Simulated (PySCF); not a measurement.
**[Ce(CH3)3]+ at several levels of theory**

Computed with PySCF 2.14.0 (density fitting, no spin-orbit coupling) at the geometry relaxed with PBE0:

```xyz
13
[Ce(CH3)3]+ (singlet)
Ce    0.0000    0.0000   -0.8052
C     2.1370    0.0129    0.0105
H     2.9001    0.0130   -0.7928
H     2.3099    0.9140    0.6314
H     2.3236   -0.8758    0.6447
C    -1.0797    1.8443    0.0105
H    -1.4613    2.5051   -0.7928
H    -1.9465    1.5435    0.6314
H    -0.4034    2.4502    0.6447
C    -1.0573   -1.8572    0.0105
H    -1.4388   -2.5180   -0.7928
H    -0.3634   -2.4575    0.6314
H    -1.9203   -1.5744    0.6447
```

```json
{"level": "PBE0", "basis": "Ce lcecp-2-SVP with ECP46, C def2-SVP, H def2-SVP", "state": "singlet", "HOMO (eV)": "–", "gap (eV)": "–", "charge on Ce1 (e)": "1.47", "population of f-type functions on Ce1 (polarisation alone where 4f lies in the core)": "0.07", "dipole about the centre of mass (D)": "2.44", "largest force component (eV/Å)": "0.01"}
{"level": "HF", "basis": "the same", "state": "singlet", "HOMO (eV)": "–", "gap (eV)": "–", "charge on Ce1 (e)": "1.89", "population of f-type functions on Ce1 (polarisation alone where 4f lies in the core)": "0.09", "dipole about the centre of mass (D)": "3.39", "largest force component (eV/Å)": "0.71"}
{"level": "PBE0", "basis": "Ce lcecp-2-TZVP with ECP46, C def2-TZVP, H def2-TZVP", "state": "singlet", "HOMO (eV)": "–", "gap (eV)": "–", "charge on Ce1 (e)": "1.67", "population of f-type functions on Ce1 (polarisation alone where 4f lies in the core)": "0.08", "dipole about the centre of mass (D)": "2.46", "largest force component (eV/Å)": "0.40"}
```

In the lcecp rows the 4f levels are missing from HOMO and gap, and the state counts the valence alone.

Charges are Mulliken's, which hang on the basis. The relaxation used the grid (50, 194), these runs (75, 302) or, all-electron (x2c bases, spin-free X2C Hamiltonian), (99, 590).

Q: What does r2SCAN with Ce lcecp-2-SVP with ECP46, C def2-SVP, H def2-SVP give here?

A: state singlet, charge on Ce1 (e) 1.44, population of f-type functions on Ce1 (polarisation alone where 4f lies in the core) 0.07, dipole about the centre of mass (D) 2.33, largest force component (eV/Å) 0.16. Time: 16 s on 2 threads of Arm Neoverse V1 (shared host), from an already converged density.
